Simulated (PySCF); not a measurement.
C₂H₂BF₂N, SMILES FB1[C@H](F)N=C1.

Coordinates come from a r2SCAN-D4/def2-SVP optimisation. The structure was generated by enumeration; whether it is a known compound was not checked.

The numbers are results of PySCF 2.14.0 with r2SCAN-D4/def2-SVP, not measurements.

Frequencies are harmonic and unscaled.

Question: Estimate the vibrational spectrum. (Estimate from the structure and the level; the computed values follow.)

Answer: 
```csv
mode,ν (cm⁻¹),IR (km/mol),Raman (Å⁴/amu),depolarisation,moving atoms (share of kinetic energy)
1,153,13.8,1.2,0.68,"F 48 %, N 24 %, C 12 %, B 11 %"
2,203,0.3,0.7,0.75,"F 68 %, N 16 %, C 12 %"
3,378,3.5,3.9,0.67,"F 28 %, C 27 %, B 17 %, N 15 %, H 14 %"
4,485,7.8,1.4,0.75,"N 27 %, C 26 %, F 23 %, B 13 %, H 11 %"
5,596,7.9,2.8,0.75,"F 37 %, C 34 %, N 13 %, B 8 %"
6,673,14.0,13.9,0.15,"B 60 %, F 17 %, C 12 %"
7,817,66.7,4.8,0.21,"C 44 %, H 22 %, F 18 %, B 8 %"
8,884,19.2,3.6,0.44,"C 38 %, N 31 %, H 25 %"
9,948,15.9,4.3,0.19,"H 52 %, C 41 %"
10,1008,62.0,8.6,0.74,"B 47 %, H 27 %, C 17 %"
11,1121,89.3,3.8,0.54,"H 52 %, C 30 %, F 14 %"
12,1194,49.9,5.1,0.39,"C 42 %, H 35 %, F 15 %"
13,1255,28.1,2.4,0.52,"H 54 %, C 24 %, B 10 %, N 10 %"
14,1354,49.1,8.1,0.73,"H 76 %, C 16 %"
15,1482,301.3,2.6,0.15,"B 62 %, C 17 %, F 15 %"
16,1552,15.7,14.4,0.11,"C 50 %, N 43 %"
17,3101,11.4,113.4,0.30,H 92 %
18,3179,5.3,144.5,0.31,"H 91 %, C 9 %"
```
